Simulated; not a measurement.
`O=C[SiH](F)[SiH3]` + `CNC=N` → `CN(C=N)C=O` + `F[SiH2][SiH3]`  (substitution at a C–Si bond)

Program: an electronic-structure code. Geometries: PBE0-D4/def2-TZVP. ΔE: electronic, gas phase. CCSD(T)/CBS adds triple-zeta CCSD(T) − MP2 to the extrapolated MP2 energy (def2 sets, frozen cores). DFT in def2-TZVPP. Each species was taken in one conformer, which may not be the lowest.

```
             level  ΔE (kJ/mol)  difference from CCSD(T)/CBS
            PBE-D4        -68.3                         -3.4
         r2SCAN-D4        -74.1                         -9.2
           PBE0-D4        -71.1                         -6.2
           ωB97X-V        -69.2                         -4.3
           ωB97M-V        -65.6                         -0.7
            B2PLYP        -68.9                         -4.0
              PBE0        -70.5                         -5.6
     HF/def2-TZVPP        -69.1                         -4.2
    MP2/def2-TZVPP        -75.0                        -10.1
SCS-MP2/def2-TZVPP        -70.9                         -6.0
   CCSD/def2-TZVPP        -67.4                         -2.5
CCSD(T)/def2-TZVPP        -69.6                         -4.7
     HF/def2-QZVPP        -68.2                         -3.3
    MP2/def2-QZVPP        -71.9                         -7.0
SCS-MP2/def2-QZVPP        -67.8                         -2.9
      HF/CBS(def2)        -68.0                         -3.1
       CCSD(T)/CBS        -64.9                            0
```

Largest T1 diagnostic among the species: 0.015.

CCSD(T)/CBS has its own doubt, a few kJ/mol and more with outer-core shells, so smaller differences from it don't rank the levels.

Wall times of runs on species here (8 to 12 atoms): PBE-D4/def2-TZVPP single point (4 runs), 1.4 to 2.6 s each; wB97X-V/def2-TZVPP single point (4 runs), 3.8 to 7.5 s each; MP2/def2-QZVPP single point (4 runs), 8.5 to 30 s each; CCSD(T)/def2-TZVPP single point (4 runs), 13 s to 3.7 min each. They ran on 2 to 4 threads of various AMD EPYC, Arm Neoverse and Intel Xeon processors (where recorded). Some hosts were shared, so the times are rough. The program was a development build.
